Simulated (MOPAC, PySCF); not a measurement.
Ligand exchange on a metal centre used in film growth or etching (W Cl-CH3). All species are isolated molecules in the gas phase. One relaxed conformer stands for each flexible species; it need not be the lowest.

Quantity: redistribution energy (mixed species minus the weighted end members), in eV. Semi-empirical values (MOPAC) are differences of heats of formation.

Level 1: BP86/6-31G* (LANL2DZ on W) // PBE-D3(BJ)/def2-SVP (PySCF)
Level 2: PBE/6-31G* (LANL2DZ on W) // PBE-D3(BJ)/def2-SVP (PySCF)
Level 3: HF/6-31G* (LANL2DZ on W) // PBE-D3(BJ)/def2-SVP (PySCF)
Level 4: PM6 // PBE-D3(BJ)/def2-SVP (MOPAC)

```tsv
species	level 1	level 2	level 3	level 4
3 of 6 Cl replaced by CH3: [W(Cl)3(CH3)3]	-0.400	-0.401	-1.35	0.310
1 of 6 Cl replaced by CH3: [W(Cl)5(CH3)]	-0.021	-0.018	-0.54	-0.102
2 of 6 Cl replaced by CH3: [W(Cl)4(CH3)2]	-0.254	-0.254	-1.20	0.138
5 of 6 Cl replaced by CH3: [W(Cl)(CH3)5]	-0.358	-0.358	-0.83	-0.043
```
